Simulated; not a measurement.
Polarisabilities and homonuclear dispersion coefficients (atomic units). All-electron calculation, scalar-relativistic Kohn-Sham, LDA (Slater exchange, VWN5 correlation), spin-unpolarised, spherical densities, finite nucleus; Fermi nuclear charge, rms radius of each element as measured or else 0.836 A^(1/3) + 0.57 fm. Program: a radial shooting solver on a logarithmic mesh with Libxc functionals. Response by self-consistent Sternheimer equations with the Hartree and adiabatic LDA kernel, the relativistic mass of each level held fixed and spin-orbit coupling left out. For heavy and open-shell atoms this level of theory can miss by tens of per cent. "Uncoupled" leaves out the induced potential. Quadrupole and octupole values are given only where no p, d or f shell is open.

species  configuration  alpha1 (bohr^3)  alpha1, uncoupled  alpha2 (bohr^5)  alpha3 (bohr^7)      C6     C8  recommended alpha1
B         [He] 2s2 2p1            25.04              37.07                -                -   124.0      -        20.5 +/- 0.1
In+      [Kr] 4d10 5s2            22.76              43.77            119.1             1191   155.4   4654                   -
Mg2+              [Ne]           0.5134             0.5820           0.6061            1.283  0.6232  3.753                   -
Cl+       [Ne] 3s2 3p4            8.916              14.09                -                -   42.43      -                   -
Au3+     [Xe] 4f14 5d8            6.130              9.681                -                -   35.89      -                   -
As3+     [Ar] 3d10 4s2            6.521              11.13            14.04            56.62   20.29  274.1                   -
Th+       [Rn] 6d1 7s2            81.92              138.2                -                -    1159      -                   -

Recommended values: Schwerdtfeger and Nagle, table of static dipole polarisabilities (2023 update), measured or computed.

Beside tabulated values, note that spin-unpolarised runs miss the spin-polarisation part of the exchange energy of open shells.

Time and hardware: 7 timed runs behind this needed 0.17 to 1.3 s of wall time each (median 0.43 s), on one thread (processor not recorded).
